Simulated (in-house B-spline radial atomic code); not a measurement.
A radial electron density 4πr²n(r) was computed for an atom or ion in its tabulated ground configuration with an all-electron radial atomic-structure program (B-spline basis); method: Dirac-Kohn-Sham OLYP, spherical fractional occupations. Columns: r (bohr), 4πr²n(r) (electrons per bohr), bar.

```
0.000365    3.653 #
0.000457    5.148 #
0.000572    7.203 ##
0.000716    10.01 ###
0.000896    13.81 ####
 0.00112    18.85 #####
 0.00141     25.7 #######
 0.00176    34.21 #########
  0.0022    44.92 ############
 0.00276    58.09 ################
 0.00346    73.24 ####################
 0.00433    89.47 ########################
 0.00542    105.4 #############################
 0.00678    118.8 ################################
  0.0085    127.2 ###################################
  0.0106    128.7 ###################################
  0.0133    123.8 ##################################
  0.0167    116.4 ################################
  0.0209      114 ###############################
  0.0262      123 ##################################
  0.0327    142.2 #######################################
   0.041    160.4 ############################################
  0.0513    161.4 ############################################
  0.0643    144.1 #######################################
  0.0805    130.7 ####################################
   0.101    141.1 ######################################
   0.126      156 ###########################################
   0.158    139.4 ######################################
   0.198    102.2 ############################
   0.248    93.35 #########################
    0.31    107.4 #############################
   0.389    95.81 ##########################
   0.487    59.93 ################
   0.609     37.1 ##########
   0.763     30.7 ########
   0.955    23.79 ######
     1.2    14.38 ####
     1.5    8.546 ##
    1.88    5.864 ##
    2.35    3.929 #
    2.94    2.092 #
    3.68   0.8259 
    4.61   0.2479 
    5.77  0.05647 
    7.23 0.008287 
    9.05 0.0006849
```

(1) Which atom or ion is it?
A. Rn+
B. Po
C. Fr
D. Rn

Results:

(1) D. The area under the curve, ∫4πr²n dr = ∫r·4πr²n d(ln r) on this logarithmic grid, is 86 electrons, which only this option has. The configuration is [Xe] 4f14 5d10 6s2 6p6.

Run time: the calculation behind this took 2.1 s of wall time on one thread (processor not recorded).
